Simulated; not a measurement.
The numbers below are computed, except where a source is named.
All-electron atom: Lv I in [Rn] 5f14 6d10 7s2 7p4 (a chosen configuration; the ground configuration is not known).

Code: a radial shooting solver on a logarithmic mesh with Libxc functionals. Model: Dirac Kohn-Sham, LDA (Slater exchange, Perdew-Wang correlation), spin-unpolarised, spherical densities, finite nucleus; open shells fill j = l - 1/2 first; Fermi nuclear charge, rms radius 6.12 fm (estimated from 0.836 A^(1/3) + 0.57 fm).

Energy parts (eV):
| part | energy |
|---|---|
| total | -1420812.75 |
| kinetic | 2117778.67 |
| electron-nucleus | -4017953.77 |
| Hartree | 499261.04 |
| exchange-correlation | -19898.69 |

Orbitals (lengths in bohr, moments of r in powers of bohr; <r^-3> diverges for s and p1/2):
| orbital | occ. | eigenvalue (eV) | <r^2> | <r^-3> | <r> |
|---|---|---|---|---|---|
| 1s1/2 | 2 | -210828.3 | 0.0001240 | - | 0.009161 |
| 2s1/2 | 2 | -43618.12 | 0.001746 | - | 0.03751 |
| 2p1/2 | 2 | -42702.58 | 0.001096 | - | 0.02865 |
| 2p3/2 | 4 | -29399.49 | 0.002242 | 85070 | 0.04281 |
| 3s1/2 | 2 | -11791.16 | 0.01166 | - | 0.1001 |
| 3p1/2 | 2 | -11301.95 | 0.01006 | - | 0.09195 |
| 3p3/2 | 4 | -8065.273 | 0.01604 | 23540 | 0.1172 |
| 3d3/2 | 4 | -7256.632 | 0.01168 | 4279 | 0.09965 |
| 3d5/2 | 6 | -6730.276 | 0.01317 | 2750 | 0.1063 |
| 4s1/2 | 2 | -3433.538 | 0.05242 | - | 0.2149 |
| 4p1/2 | 2 | -3184.541 | 0.05038 | - | 0.2097 |
| 4p3/2 | 4 | -2251.065 | 0.07420 | 7015 | 0.2554 |
| 4d3/2 | 4 | -1854.629 | 0.06992 | 1257 | 0.2463 |
| 4d5/2 | 6 | -1710.227 | 0.07653 | 776.4 | 0.2581 |
| 4f5/2 | 6 | -1191.106 | 0.06466 | 213.8 | 0.2369 |
| 4f7/2 | 8 | -1148.104 | 0.06752 | 192.1 | 0.2423 |
| 5s1/2 | 2 | -928.1423 | 0.1998 | - | 0.4223 |
| 5p1/2 | 2 | -813.0835 | 0.2051 | - | 0.4268 |
| 5p3/2 | 4 | -537.5427 | 0.2975 | 2065 | 0.5147 |
| 5d3/2 | 4 | -367.7621 | 0.3299 | 338.7 | 0.5397 |
| 5d5/2 | 6 | -329.8602 | 0.3611 | 204.5 | 0.5648 |
| 6s1/2 | 2 | -187.5316 | 0.7938 | - | 0.8445 |
| 6p1/2 | 2 | -143.4738 | 0.8847 | - | 0.8899 |
| 5f5/2 | 6 | -127.0895 | 0.4657 | 43.86 | 0.6348 |
| 5f7/2 | 8 | -118.5440 | 0.4878 | 38.75 | 0.6497 |
| 6p3/2 | 4 | -80.4951 | 1.372 | 444.9 | 1.108 |
| 6d3/2 | 4 | -28.1666 | 2.116 | 51.82 | 1.363 |
| 6d5/2 | 6 | -22.5796 | 2.433 | 29.38 | 1.459 |
| 7s1/2 | 2 | -20.2850 | 4.418 | - | 1.984 |
| 7p1/2 | 2 | -9.9603 | 6.401 | - | 2.370 |
| 7p3/2 | 2 | -3.8074 | 13.60 | 34.04 | 3.430 |

The highest occupied level is 7p3/2 at -3.807 eV. The density falls to 0.001 e/bohr^3 at r = 4.84 bohr.

The calculation behind this took 0.29 s on one thread of Arm Neoverse N1. The host was shared with other jobs.
